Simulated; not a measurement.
Correlation energies from several functionals, in hartree. Species: Zr30+ [Ne]; Ag+ [Kr] 4d10; Og [Rn] 5f14 6d10 7s2 7p6. All-electron calculation, non-relativistic Kohn-Sham, exchange-only PBE, spin-polarised, spherical densities, point nucleus. Program: a radial shooting solver on a logarithmic mesh with Libxc functionals. Every spin shell is full or empty, so the densities are truly spherical. Functionals are evaluated on that one density, not self-consistently.

functional     Zr30+      Ag+       Og
PW92         -1.2318  -4.4087  -12.883
VWN5         -1.2362  -4.4282  -12.931
PZ           -1.2355  -4.4064  -12.904
Wigner      -0.55593  -2.4680  -6.4035
Chachiyo     -1.2232  -4.3495  -12.758
PBE         -0.43961  -2.4536  -7.8542
PBEsol      -0.52645  -2.7764  -8.7193
LYP         -0.48590  -2.3435  -6.5790
P86         -0.69744  -2.7755  -8.7810
TPSS        -0.44354  -2.4554  -7.8486
revTPSS     -0.44943  -2.4847  -7.9033
SCAN        -0.42971  -2.4482  -7.9046
r2SCAN      -0.43462  -2.4614  -7.9088
B95         -0.67071  -2.9783  -9.8508
Tao-Mo      -0.40455  -2.3685  -7.7178

Timing: 3 timed runs behind this needed 0.13 to 0.54 s of wall time each, on one thread (processor not recorded).
